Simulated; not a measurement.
The numbers below are computed, except where a source is named.
Ac XII, 78 electrons, occupied as [Xe] 4f14 5d10. Level of theory: scalar-relativistic Kohn-Sham, PBE, spin-unpolarised, spherical densities, point nucleus (a radial shooting solver on a logarithmic mesh with Libxc functionals).

Normalised radial functions P(r) = r R(r), r in bohr:

| r | 4f | 6p |
|---|---|---|
| 0.00134 | 0.0000 | 0.0038 |
| 0.001787 | 0.0000 | 0.0060 |
| 0.002384 | 0.0000 | 0.0095 |
| 0.003179 | 0.0000 | 0.0150 |
| 0.00424 | 0.0000 | 0.0234 |
| 0.005656 | 0.0000 | 0.0362 |
| 0.007543 | 0.0001 | 0.0549 |
| 0.01006 | 0.0003 | 0.0810 |
| 0.01342 | 0.0009 | 0.1149 |
| 0.0179 | 0.0024 | 0.1538 |
| 0.02387 | 0.0066 | 0.1882 |
| 0.03184 | 0.0173 | 0.1995 |
| 0.04246 | 0.0433 | 0.1607 |
| 0.05664 | 0.1024 | 0.0502 |
| 0.07554 | 0.2243 | -0.1177 |
| 0.1007 | 0.4470 | -0.2589 |
| 0.1344 | 0.7925 | -0.2364 |
| 0.1792 | 1.2190 | 0.0155 |
| 0.239 | 1.5840 | 0.3260 |
| 0.3188 | 1.6912 | 0.3421 |
| 0.4252 | 1.4417 | -0.0731 |
| 0.5672 | 0.9506 | -0.5289 |
| 0.7564 | 0.4638 | -0.4428 |
| 1.009 | 0.1561 | 0.2436 |
| 1.346 | 0.0328 | 0.8891 |
| 1.795 | 0.0037 | 0.8995 |
| 2.394 | 0.0002 | 0.4439 |
| 3.193 | 0.0000 | 0.1022 |
| 4.258 | 0.0000 | 0.0094 |

4f: eigenvalue -451.72 eV, 0 radial nodes, <r> = 0.378 bohr, 90 % of the charge inside 0.588 bohr. 6p (empty): eigenvalue -143.42 eV, 4 radial nodes at r = 0.0621, 0.177, 0.409, 0.924 bohr, <r> = 1.60 bohr, 90 % of the charge inside 2.22 bohr.

Run time: the run behind this needed 0.18 s (wall time) on one thread (processor not recorded).
